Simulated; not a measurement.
Computed with an electronic-structure code on PBE0-D4/def2-TZVP structures; ΔE is electronic, products minus reactants. CBS: MP2 limit from def2 TZ/QZ plus the TZ coupled-cluster correction, frozen cores. DFT in def2-TZVPP. B3LYP here is the variant with VWN-RPA as its local correlation; programs differ in this. For Ga outer-core shells are correlated without core-valence functions, which leaves a few kJ/mol of doubt a bond. Scalar relativity is left out up to krypton. One conformer a species, not always the lowest.

Consider the substitution at a C–C bond: `CC(O)CCO` + `C[O][Ga]([OH])[O]C` → `C[O][Ga]([O]C)[O]C` + `OCCCO`.

`CC(O)CCO`:

```xyz
16

C    -0.358   -1.910    0.886
C    -0.433   -0.732   -0.058
O     0.224   -1.109   -1.251
C     0.178    0.526    0.546
C     0.018    1.761   -0.320
O     0.654    1.648   -1.588
H     0.683   -2.121    1.146
H    -0.774   -2.799    0.409
H    -0.916   -1.714    1.804
H    -1.495   -0.520   -0.271
H     0.324   -0.308   -1.782
H     1.242    0.343    0.746
H    -0.296    0.727    1.513
H    -1.039    1.927   -0.543
H     0.383    2.650    0.209
H     1.605    1.630   -1.446
```

`C[O][Ga]([OH])[O]C`:

```xyz
13

C     0.306   -1.841    1.568
O    -0.138   -0.647    0.960
Ga    0.444   -0.112   -0.621
O     1.631   -1.096   -1.500
O    -0.169    1.397   -1.306
C    -1.108    2.204   -0.630
H     0.778   -1.610    2.529
H     1.028   -2.395    0.958
H    -0.551   -2.495    1.758
H     1.879   -0.717   -2.346
H    -1.992    2.343   -1.262
H    -0.673    3.190   -0.433
H    -1.435    1.779    0.325
```

`C[O][Ga]([O]C)[O]C`:

```xyz
16

C     0.582   -1.216    2.442
O     0.165   -1.371    1.104
Ga    0.001    0.000    0.000
O    -0.529   -0.265   -1.666
C    -0.833   -1.548   -2.166
O     0.366    1.636    0.562
C     0.251    2.765   -0.276
H    -0.196   -1.591    3.115
H     0.794   -0.176    2.712
H     1.491   -1.803    2.613
H    -1.873   -1.570   -2.511
H    -0.186   -1.772   -3.020
H    -0.704   -2.343   -1.423
H     1.220    3.270   -0.346
H    -0.470    3.468    0.153
H    -0.078    2.517   -1.292
```

`OCCCO`:

Cartesian coordinates in Å:
```
O 1.794 0.966 -0.347
C 1.092 -0.148 -0.863
C -0.369 -0.177 -0.456
C -0.566 -0.300 1.043
O -1.928 -0.362 1.414
H 1.431 1.761 -0.745
H 1.177 -0.191 -1.957
H 1.608 -1.028 -0.467
H -0.866 -1.018 -0.952
H -0.864 0.735 -0.820
H -0.049 0.519 1.558
H -0.120 -1.234 1.396
H -2.339 0.479 1.198
```

CCSD(T)/CBS gives +0.95 eV.

(1) Another level gave +0.80 eV. Which?
A. r2SCAN/def2-TZVPP
B. PBE/def2-TZVPP
C. HF/def2-TZVPP
D. B3LYP/def2-TZVPP

Largest T1 diagnostic among the species: 0.014.

Answers

(1) D. B3LYP 0.80, r2SCAN 0.92, HF/def2-TZVPP 0.72, PBE 0.87 eV.

In def2-TZVPP, CCSD(T) changes the Hartree–Fock value by +0.20 eV (the triples alone add +0.03 eV) and MP2 changes it by +0.27 eV. The D4 term adds +0.04 eV with B3LYP and +0.02 eV with PBE0; it sums over pairs of atoms, weighted by their polarisabilities, and B3LYP, whose exchange is more repulsive, gets the larger term.

CCSD(T)/CBS has its own doubt, a few kJ/mol and more with outer-core shells, so smaller differences from it don't rank the levels.

Wall times of runs on species here (13 to 16 atoms): PBE0-D4/def2-TZVPP single point (4 runs), 2.7 to 11 s each on 2 to 4 threads, plus one NVIDIA H100 GPU for 3 of the runs; CCSD(T)/def2-TZVPP single point (4 runs), 6 s to 4.4 min each on 2 to 4 threads, plus one NVIDIA H100 GPU for 3 of the runs; PBE0-D4/def2-TZVP relaxation (4 runs), 20 to 79 s each on 2 to 4 threads, plus one NVIDIA H100 GPU for 3 of the runs; PBE0-D4/def2-TZVP vibrational analysis (2 runs), 2.2 to 2.9 min each on 2 to 4 threads, plus one NVIDIA H100 GPU for one of the runs. They ran on AMD EPYC 7R13 or Arm Neoverse V1. The hosts and some GPUs were shared with other jobs. The program was a development build.
